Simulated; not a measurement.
H2Cl4Ga2, singlet, at the geometry of the source list; B3LYP/STO-3G run with an electronic-structure code.

A correct input:

Here is a job for the program.
Input:
```yaml
crystal:
  periodic: [false, false, false]
  atoms:
    - {symbol: Ga, position_ang: [1.33180000, 0.00000000, -0.00000000]}
    - {symbol: Ga, position_ang: [-1.33180000, 0.00000000, 0.00000000]}
    - {symbol: H, position_ang: [0.00000000, 1.28520000, -0.00000000]}
    - {symbol: Cl, position_ang: [2.20760000, -0.00000000, 1.86910000]}
    - {symbol: Cl, position_ang: [2.20760000, -0.00000000, -1.86910000]}
    - {symbol: H, position_ang: [0.00000000, -1.28520000, -0.00000000]}
    - {symbol: Cl, position_ang: [-2.20760000, -0.00000000, 1.86910000]}
    - {symbol: Cl, position_ang: [-2.20760000, -0.00000000, -1.86910000]}
basis:
  gaussian:
    orbitals: STO-3G
hamiltonian:
  xc: b3lyp
```

It converges to -5626.56878 Eh.

Edit:
```diff
 crystal:
-  periodic: [false, false, false]
   atoms:
```

Task: What happens when this is run?

Result: periodic was left out. The program stops before any SCF cycle: `Error: YAML parse error: error: line 2 column 3: crystal: missing field 'lattice' (a structure is typed as 'lattice' and 'atoms', a molecule's as 'atoms' in Å alone, or read from a run's directory, 'checkpoint')`.

Edit:
```diff
   xc: b3lyp
+scf:
+  occupations: {method: fixed}
```

Task: What does the program do after this edit?

Result: A plane-wave key was typed in a Gaussian-basis run. The program stops before any SCF cycle: `Error: invalid value for 'basis.gaussian': such a run doesn't read scf.occupations; remove what it names`.

Edit:
Input:
```diff
   gaussian:
-    orbitals: STO-3G
+    orbitals_basis: STO-3G
 hamiltonian:
```

Task: Predict the outcome of the edited job.

Result: A key is misspelt. The program stops before any SCF cycle: `Error: YAML parse error: error: line 14 column 5: unknown field 'orbitals_basis', expected one of orbitals, fitting, final_grid, nuclear_model, ghost_atoms, point_charges, symmetry_tolerance_ang, pivot_positions_ang, initial_orbitals, maximum_overlap, occupati`.

Edit:
```diff
 crystal:
-  periodic: [false, false, false]
+  periodic: [true, true, true]
   atoms:
```

Task: What happens when this is run?

Result: periodic was left true beside a Gaussian basis. The program stops before any SCF cycle: `Error: YAML parse error: error: line 2 column 3: crystal: missing field 'lattice' (a structure is typed as 'lattice' and 'atoms', a molecule's as 'atoms' in Å alone, or read from a run's directory, 'checkpoint')`.
